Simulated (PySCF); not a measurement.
Isomers C₇H₈O₂Si:

A. SMILES C[C@@H]1[SiH2]C(=O)[C@H]1C#CC=O
B. SMILES C=C=C(C#CC)C(=O)[SiH2]O
C. SMILES C=C=C(C#C[SiH2]C)C(=O)O
D. SMILES C=C(C=O)[SiH2]c1ccco1
E. `[SiH2]1C(=O)C=C(C(C=C)=O)C1`

Spectrum 1. ¹³C{¹H} NMR (computed): δ 236.5 (C), 234.3 (C), 103.7 (C), 97.4 (C), 84.7 (CH2), 76.3 (C), 5.7 (CH3).

Spectrum 2. ¹³C{¹H} NMR (computed): δ 239.7 (C), 169.5 (C), 105.9 (C), 103.5 (C), 91.2 (C), 85.8 (CH2), -5.1 (CH3).

Spectrum 3. ¹³C{¹H} NMR (computed): δ 202.6 (CH), 157.0 (CH2), 155.9 (C), 155.8 (C), 154.1 (CH), 131.1 (CH), 117.3 (CH).

Spectrum 4. ¹³C{¹H} NMR (computed): δ 235.0 (C), 181.4 (CH), 101.4 (C), 91.7 (C), 67.2 (CH), 26.1 (CH), 20.8 (CH3).

Spectrum 5. ¹³C{¹H} NMR (computed): δ 241.2 (C), 198.2 (C), 180.3 (C), 146.8 (CH), 142.8 (CH2), 139.9 (CH), 12.8 (CH2).

PySCF 2.14 calculation with geometry: GFN2-xTB and NMR shieldings at PBE0/pcSseg-1/GIAO; gas phase, non-relativistic Hamiltonian, fast rotation and ring inversion assumed for equivalent nuclei, single conformer.

Scale: TMS for ¹³C (186.93 ppm) (reference shieldings calculated alike). Acid and N–H amide carbonyl carbons lie up to 10 ppm further downfield in solution (hydrogen bonding). Shifts are as computed. Against solution values, carbons near 30 ppm lie about +3 ppm off and those near 130 ppm about +5 ppm. Of 1211 compounds with measured shifts, 218 miss one by over three times the rms of a fit or turn the order of signals round; such compounds aren't used in these exercises.

Question: Which spectrum belongs to which compound?

Answer: 1–B, 2–C, 3–D, 4–A, 5–E.

- Spectrum 1 (B): 7 ¹³C signals; δC 234.3 is a central carbon of an allene; δC 103.7 is an alkyne carbon.
- Spectrum 2 (C): 7 ¹³C signals; δC 239.7 is a central carbon of an allene; δC 169.5 is a carboxylic acid carbon.
- Spectrum 3 (D): 7 ¹³C signals; δC 202.6 is an aldehyde carbonyl carbon; δC 157.0 is a β carbon of a C=C–C=O unit.
- Spectrum 4 (A): 7 ¹³C signals; δC 181.4 is an aldehyde carbonyl carbon; δC 101.4 is an alkyne carbon.
- Spectrum 5 (E): 7 ¹³C signals; δC 198.2 is a ketone carbonyl carbon; δC 180.3 is a β carbon of a C=C–C=O unit.

Time and hardware: 5 timed runs behind this (PBE0/pcSseg-1 NMR shielding; inputs of 18 atoms) took 53 to 90 s of wall time each (median 56 s), on one thread of various Arm Neoverse and Intel Xeon processors. The hosts were shared, so the times are rough.
